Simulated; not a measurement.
Reactions of C4N2 (`N#CC#CC#N`).

Computed with an electronic-structure code on PBE0-D4/def2-TZVP structures; ΔE is electronic, products minus reactants. CBS: MP2 limit from def2 TZ/QZ plus the TZ coupled-cluster correction, frozen cores. This one scheme is used for every species, atoms too. DFT in def2-TZVPP. No spin–orbit coupling; open shells (•) take unrestricted orbitals. Spin–orbit coupling would lower the free atoms: a little for C. Each species was taken in one conformer, which may not be the lowest.

```
                                                 reaction  CCSD(T)/CBS(def2) (kJ/mol)
                                `N#CC#CC#N` → 4 C• + 2 N•                        3298
          `N#CC#CC#N` + silanol → `N#CO[SiH3]` + `C#CC#N`                           ?
                      `N#CC#CC#N` + H₂ → `C#CC#N` + `C#N`                         -45
`N#CC#CC#N` + `CB(N)[SiH3]` → `CB(N)[SiH2]C#N` + `C#CC#N`                         -74
`N#CC#CC#N` + trifluoromethane → `N#CC(F)(F)F` + `C#CC#N`                           ?
                    `N#CC#CC#N` + NH₃ → `N#CN` + `C#CC#N`                          25
```

Problem. Fill in the missing values. (Estimate.)

Solution. The program gave: `N#CC#CC#N` + silanol → `N#CO[SiH3]` + `C#CC#N`: +60.2 kJ/mol; `N#CC#CC#N` + trifluoromethane → `N#CC(F)(F)F` + `C#CC#N`: +45.1 kJ/mol.

Largest T1 diagnostic: 0.015, for `N#CC#CC#N`.

Wall times of runs on species here (2 to 13 atoms): PBE0-D4/def2-TZVPP single point (12 runs), 0.05 to 5 s each; PBE0-D4/def2-TZVP vibrational analysis (11 runs), 0.15 s to 3.9 min each. They ran on 2 to 4 threads of various AMD EPYC and Arm Neoverse processors (where recorded). Some hosts were shared, and the program was a development build.
